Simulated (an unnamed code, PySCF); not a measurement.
Reaction (SMILES): [SiH3]CC[SiH3] + 3 [H][H] (H2) -> 2 C (CH4) + 2 [SiH4] (SiH4)
Structures are relaxed separately at B3LYP-D3(BJ)/def2-TZVP in the unnamed code, one conformer each, not searched for the lowest. Frequencies are from the unnamed code or PySCF.

Wanted: energy of full hydrogenation (0 K, with B3LYP-D3(BJ) harmonic zero-point energies), in kcal/mol. Valence correlation only, unless marked. No spin-orbit coupling. Non-relativistic unless marked X2C. CBS marks a two-point X^-3 extrapolation of the correlation energy; Hartree-Fock from the larger set.

| level | program | energy of full hydrogenation (kcal/mol) |
|---|---|---|
| HF/STO-3G | unnamed code | -31.2 |

Q: What does CCSD(T)/CBS(cc-pV(T+d)Z,cc-pV(Q+d)Z) (unnamed code) give?

A: -21.9 kcal/mol, so HF/STO-3G differs from it by -9.3 kcal/mol.
